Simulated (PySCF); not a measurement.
C$_{3}$H$_{10}$FNSi (SMILES CCN(C)[SiH2]F), singlet, geometry from GFN2-xTB. Base run: PySCF with DF-PBE/pcseg-0.

Here is a job for PySCF.
```python
from pyscf import gto, scf, dft

mol = gto.Mole()
mol.atom = '''
    Si   -1.08540674   -0.78214957   -0.29456218
    F    -1.24779725   -1.28092026    1.22642691
    N    -0.08670488    0.60527639   -0.20895122
    C     0.04500769    1.48106223   -1.34818477
    C     0.99362794    0.71053858    0.74919511
    C     2.30539881    0.08255979    0.27988419
    H    -2.39902166   -0.36305079   -0.75560552
    H    -0.56442743   -1.96583085   -0.97853342
    H     0.23121242    2.50277544   -1.00773591
    H     0.86386267    1.18528662   -2.01271450
    H    -0.87773666    1.46734253   -1.92338897
    H     1.15513618    1.77274781    0.96887102
    H     0.67172424    0.21914493    1.66852828
    H     3.05652381    0.16873857    1.06083463
    H     2.15248706   -0.97041001    0.05531679
    H     2.67883666    0.57973360   -0.61225272
'''
mol.basis = 'pcseg-0'
mol.verbose = 4
mol.max_memory = 1800
mol.build()

mf = dft.RKS(mol)
mf.xc = 'pbe'
mf = mf.density_fit(auxbasis='def2-universal-jkfit')
mf.kernel()
```

The job was repeated with other settings on one machine. Differences are taken from the largest basis of the pcseg family in the series, which isn't the basis-set limit (pcseg-2: -564.138242 Eh). The cheapest run took around 16 core-seconds (rough).

```csv
setting,basis functions,"cost, times the cheapest (rough)"
pcseg-0,78,1
pcseg-1,138,2
pcseg-2,324,5
```

Q: Which is the cheapest setting that keeps the total energy within 500 mEh of the reference?

A: pcseg-1, at about 2 times the cheapest cost and 40 % of the reference's; it differs by 203.58 mEh.
```
setting  difference in total energy (mEh)
-------  --------------------------------
pcseg-0                           1239.38
pcseg-1                            203.58
pcseg-2                         reference
```

Times come from a shared machine, hold the start-up and are rough. Total energies converge more slowly with the basis than energy differences do.
